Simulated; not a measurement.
Results of a calculation; reference values are marked as such.
Species: Tb4+. Configuration: [Xe] 4f6.5 6s0.5 (fractional occupations, a model configuration).

Level of theory: non-relativistic Kohn-Sham, XLYP, spin-polarised, spherical densities, point nucleus; open shells are filled with parallel spins first (spin-orbit coupling, left out, can overturn this in heavy ions); relativity is left out, which matters for an element this heavy (a radial shooting solver on a logarithmic mesh with Libxc functionals).

Energy parts (hartree):
| part | energy |
|---|---|
| total | -11227.3765 |
| kinetic | 11224.5833 |
| electron-nucleus | -26530.1465 |
| Hartree | 4323.4125 |
| exchange-correlation | -245.2258 |

Orbitals (lengths in bohr, moments of r in powers of bohr; r(max) is where P^2 peaks):
orbital  occ.  eigenvalue (hartree)      <r^4>   r(max)
1s up       1             -1789.405  1.336e-06  0.01547
1s down     1             -1789.405  1.336e-06  0.01547
2s up       1             -287.6532  0.0002248  0.08471
2s down     1             -287.6489  0.0002248  0.08471
2p up       3             -274.0062  0.0001431  0.06592
2p down     3             -274.0036  0.0001431  0.06592
3s up       1             -65.33782   0.008329   0.2357
3s down     1             -65.20746   0.008293   0.2355
3p up       3             -59.23294   0.007606   0.2231
3p down     3             -59.11411   0.007567   0.2229
3d up       5             -47.84689   0.005464   0.1778
3d down     5             -47.76104   0.005425   0.1777
4s up       1             -14.53297     0.1993   0.5358
4s down     1             -14.29663     0.2004   0.5358
4p up       3             -12.12476     0.2259   0.5403
4p down     3             -11.89031     0.2277   0.5403
4d up       5              -7.81765     0.3081   0.5450
4d down     5              -7.58725     0.3140   0.5452
4f up     6.5              -2.49041     0.9553   0.5283
4f down     0              -2.27669      1.116   0.5313
5s up       1              -3.31681      5.564    1.214
5s down     1              -3.23052      5.868    1.227
5p up       3              -2.60431      8.224    1.304
5p down     3              -2.53411      8.746    1.322
6s up     0.5              -1.20620      118.4    2.736
6s down     0              -1.18795      120.5    2.782

The highest occupied level is 6s up at -32.822 eV. The configuration is held as typed, so some empty levels lie below it. Virial ratio -V/T = 2.00025. Spin moment in Bohr magnetons: 7.

The calculation behind this took 0.3 s of wall time on one thread (processor not recorded).
